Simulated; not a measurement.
Basis sets compared for fac-Gd(moe)3 (C₉H₂₁GdO₆). Total charge 0; octet. Geometry PBE-D4/def2-SVP. The program on 4 threads of AMD EPYC 7R13 on a shared host and a share (37 GiB) of an NVIDIA H100 80GB HBM3; times are rough, and most runs start from earlier orbitals.

```xyz
37

C    -1.546   -0.603   -3.089
C    -2.437   -0.554   -1.842
C    -2.281   -1.357    0.426
C     2.095    2.681   -0.845
C     1.091    2.891    0.294
C    -1.208    2.294    0.705
C     2.319   -2.628    0.083
C     1.494   -2.364    1.347
C     0.749   -0.412    2.549
Gd    0.848   -0.163   -1.138
O    -0.374    0.091   -2.876
O    -1.595   -0.878   -0.714
O     2.366    1.339   -1.013
O     0.014    1.953    0.080
O     1.674   -2.134   -1.031
O     1.086   -0.980    1.299
H    -1.370   -1.686   -3.335
H    -2.154   -0.196   -3.941
H    -3.277   -1.284   -1.902
H    -2.863    0.466   -1.687
H    -2.990   -0.600    0.836
H    -2.853   -2.284    0.194
H    -1.521   -1.591    1.195
H     1.661    3.153   -1.768
H     3.005    3.290   -0.595
H     0.686    3.929    0.305
H     1.555    2.680    1.287
H    -1.113    2.336    1.816
H    -1.584    3.279    0.348
H    -1.945    1.514    0.437
H     3.332   -2.164    0.238
H     2.501   -3.735    0.036
H     2.084   -2.547    2.275
H     0.580   -3.004    1.376
H    -0.123   -0.925    3.020
H     1.606   -0.455    3.258
H     0.487    0.648    2.371
```

In the def2 sets Gd takes a core potential; there is no spin–orbit coupling. Single mean-field runs in def2-TZVP are fitted with def2-universal-jkfit. No other spin state of charge 0 was run. Another isomer (octet) lies 0.16 eV lower at PBE0-D4/def2-TZVP; other spin states weren't run for this one.

| level | functions | energy (Eh) | HOMO (eV) | LUMO (eV) | wall time |
| --- | --- | --- | --- | --- | --- |
| PBE-D4/def2-SVP | 392 | -1571.1862 | -4.69 | -1.49 | 4.9 s |
| PBE0-D4/def2-SVP | 392 | -1571.1495 | -6.16 | 0.37 | 7 s |

Estimate the rows for PBE-D4/def2-TZVP (with forces), PBE0-D4/def2-TZVP.


| level | functions | energy (Eh) | HOMO (eV) | LUMO (eV) | wall time |
| --- | --- | --- | --- | --- | --- |
| PBE-D4/def2-TZVP (with forces) | 683 | -1572.1108 | -4.94 | -1.76 | 8.5 s |
| PBE0-D4/def2-TZVP | 683 | -1572.0603 | -6.37 | 0.08 | 8 s |
